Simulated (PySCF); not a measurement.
Isomers of C7H9N, mass 107.073 u with the commonest isotopes. Computed with PBE0/pcSseg-1 in PySCF (dipole) on a GFN2-xTB geometry, gas phase. One conformer each, none proved a minimum here; rigid rotors.

Problem. Order these by out-of-plane moment Σ m c² = (Ia + Ib − Ic)/2, largest first.
A. `[CH3:1][CH2:2][c:3]1[cH:4][cH:5][cH:6][n:7][cH:8]1` with C1–C2–C3–C4 -89°
B. `[H]/[N:2]=[CH:3]/[C@:4]12[CH2:5][C@@H:6]3[C@H:7]([CH2:8]1)[C@H:9]23` with N2–C3–C4–C5 136°
C. `[CH3:1][NH:2][c:3]1[cH:4][cH:5][cH:6][cH:7][cH:8]1` with C1–N2–C3–C4 -17°
D. `[N:1]#[C:2][CH:3]=[C:4]1[CH2:5][CH2:6][CH2:7][CH2:8]1` with C3–C4–C5–C6 -168°, C4–C5–C6–C7 -31°, C5–C6–C7–C8 39°, C6–C7–C8–C4 -32°
E. `CC=C1CC(C#N)C1`
F. `[CH3:1][NH:2][C@:3]12[CH:4]=[CH:5][C@H:6]1[CH:7]=[CH:8]2` with C1–N2–C3–C4 42°
G. `[CH2:1]=[C:2]=[C:3]=[C:4]([CH:5]=[CH2:6])[CH2:7][NH2:8]` with C3–C4–C5–C6 -173°, C3–C4–C7–N8 114°, C4–C7–N8–H -58° and -176°

Solution. F (41.23 u·Å²), B (37.83 u·Å²), E (28.20 u·Å²), A (20.39 u·Å²), G (13.91 u·Å²), D (8.74 u·Å²), C (2.17 u·Å²).

Problem. Order these by rotational constant C, largest first.
A. `[CH3:1][CH2:2][c:3]1[cH:4][cH:5][cH:6][n:7][cH:8]1` with C1–C2–C3–C4 -89°
B. `[N:1]#[C:2][CH:3]=[C:4]1[CH2:5][CH2:6][CH2:7][CH2:8]1` with C3–C4–C5–C6 -168°, C4–C5–C6–C7 -31°, C5–C6–C7–C8 39°, C6–C7–C8–C4 -32° (cyclopentylideneacetonitrile)
C. `[CH2:1]=[C:2]=[C:3]=[C:4]([CH:5]=[CH2:6])[CH2:7][NH2:8]` with C3–C4–C5–C6 -173°, C3–C4–C7–N8 114°, C4–C7–N8–H -58° and -176°
D. `CC=C1CC(C1)C#N`
E. `[H]/[N:2]=[CH:3]/[C@:4]12[CH2:5][C@@H:6]3[C@H:7]([CH2:8]1)[C@H:9]23` with N2–C3–C4–C5 136°
F. `[CH3:1][NH:2][c:3]1[cH:4][cH:5][cH:6][cH:7][cH:8]1` with C1–N2–C3–C4 -17°
G. `[CH3:1][NH:2][C@:3]12[CH:4]=[CH:5][C@H:6]1[CH:7]=[CH:8]2` with C1–N2–C3–C4 42°

Solution. G (1692 MHz), E (1648 MHz), A (1265 MHz), F (1188 MHz), B (1042 MHz), D (992.8 MHz), C (907.9 MHz).

Problem. Order these by radius of gyration √(Σ m r²/M), largest first.
A. `CC=C1CC(C#N)C1`
B. `[CH3:1][NH:2][C@:3]12[CH:4]=[CH:5][C@H:6]1[CH:7]=[CH:8]2` with C1–N2–C3–C4 42°
C. `[CH2:1]=[C:2]=[C:3]=[C:4]([CH:5]=[CH2:6])[CH2:7][NH2:8]` with C3–C4–C5–C6 -173°, C3–C4–C7–N8 114°, C4–C7–N8–H -58° and -176°
D. `[CH3:1][CH2:2][c:3]1[cH:4][cH:5][cH:6][n:7][cH:8]1` with C1–C2–C3–C4 -89°
E. `[N:1]#[C:2][CH:3]=[C:4]1[CH2:5][CH2:6][CH2:7][CH2:8]1` with C3–C4–C5–C6 -168°, C4–C5–C6–C7 -31°, C5–C6–C7–C8 39°, C6–C7–C8–C4 -32° (cyclopentylideneacetonitrile)

Solution. C (2.308 Å), A (2.240 Å), E (2.147 Å), D (1.980 Å), B (1.782 Å).

| SMILES | point group | Ia (u·Å²) | Ib (u·Å²) | Ic (u·Å²) | κ | μa (D) | μb (D) | μc (D) |
| --- | --- | --- | --- | --- | --- | --- | --- | --- |
| CCc1cccnc1 | C1 | 107.91 | 332.33 | 399.46 | -0.85 | 1.59 | 1.90 | 0.17 |
| N#CC=C1CCCC1 | C1 | 92.63 | 409.66 | 484.81 | -0.91 | 4.76 | 1.50 | 0.12 |
| CN[C@]12C=C[C@H]1C=C2 | C1 | 138.08 | 243.01 | 298.64 | -0.61 | 0.33 | 0.52 | 0.73 |
| [H]/N=C/[C@]12C[C@@H]3[C@H](C1)[C@@H]32 | C1 | 108.23 | 274.16 | 306.73 | -0.87 | 0.36 | 1.50 | 0.92 |
| C=C=C=C(C=C)CN | C1 | 138.67 | 445.80 | 556.64 | -0.84 | 0.17 | 1.27 | 0.09 |
| CNc1ccccc1 | C1 | 100.04 | 329.76 | 425.46 | -0.82 | 1.82 | 0.42 | 0.58 |
| CC=C1CC(C#N)C1 | C1 | 86.19 | 479.24 | 509.03 | -0.97 | 3.76 | 0.96 | 1.89 |

Timing: 7 timed runs behind this (PBE0/pcSseg-1 NMR shielding; inputs of 17 atoms) took 18 to 46 s of wall time each (median 25 s), on one thread (processor not recorded).
